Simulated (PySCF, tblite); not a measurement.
Isomers of C6H18N2Si. Computed values, GFN2-xTB/tblite, gas phase, harmonic and unscaled. Against measured fundamentals such values can be off by several per cent, at times by over 20. Modes of hydrogen on silicon can be 10 to 20 % off. One conformer each.

Electronic energies: PBE0/pcSseg-1 single points on the GFN2-xTB geometries (PySCF, gas phase).

```csv
SMILES,"electronic energy, lowest = 0 (kJ/mol)"
CNN([SiH3])CC(C)(C)C,128.7
CC(C)NN([SiH3])C(C)C,115.3
CCN(CC(C)C)N[SiH3],102.7
CCN(NC)[Si](C)(C)C,0.0
```

Question: How do GFN2-xTB zero-point energies change the relative energies?

Answer: 
```csv
SMILES,ZPE (kJ/mol),of it from modes above 1550 cm⁻¹,electronic (kJ/mol),"with ZPE, lowest = 0 (kJ/mol)",lowest mode (cm⁻¹),rings
CCN(NC)[Si](C)(C)C,618.6,326.8,0.0,0.0,33,0
CCN(CC(C)C)N[SiH3],608.2,309.5,102.7,92.3,52,0
CC(C)NN([SiH3])C(C)C,609.7,312.9,115.3,106.4,40,0
CNN([SiH3])CC(C)(C)C,609.4,311.6,128.7,119.4,22,0
```

The zero-point energies span 10.4 kJ/mol, from `CCN(CC(C)C)N[SiH3]` to `CCN(NC)[Si](C)(C)C`. The order is unchanged.

Question: And how do the electronic energies of GFN2-xTB itself compare?

Answer: `CCN(NC)[Si](C)(C)C` 100.3; `CCN(CC(C)C)N[SiH3]` 5.0; `CC(C)NN([SiH3])C(C)C` 0.0; `CNN([SiH3])CC(C)(C)C` 9.3 kJ/mol, lowest = 0. Against the energies above, taken from the same isomer `CCN(NC)[Si](C)(C)C`, the largest difference is 219.7 kJ/mol.

Question: What do entropy and thermal enthalpy add at 298.15 K and 1 bar (rigid rotor, harmonic oscillator, one conformer each)?

Answer: 
```csv
SMILES,point group,symmetry number,S (J/(mol K)),H − H(0) (kJ/mol),ZPE + H − H(0) − TS (kJ/mol)
CCN(NC)[Si](C)(C)C,C1,1,509.8,41.91,508.5
CCN(CC(C)C)N[SiH3],C1,1,474.5,37.72,504.5
CC(C)NN([SiH3])C(C)C,C1,1,471.4,37.58,506.8
```

Not tabulated: `CNN([SiH3])CC(C)(C)C` (lowest mode only 22 cm⁻¹).

Wall times with 27 atoms in the input, where recorded: PBE0/pcSseg-1 NMR shielding in PySCF (4 runs), 49 s to 3.6 min each. They ran on one thread of Arm Neoverse V1 or Intel Xeon 6975P-C (where recorded). Each time covers all that its run computed. Some hosts were shared, so the times are rough.
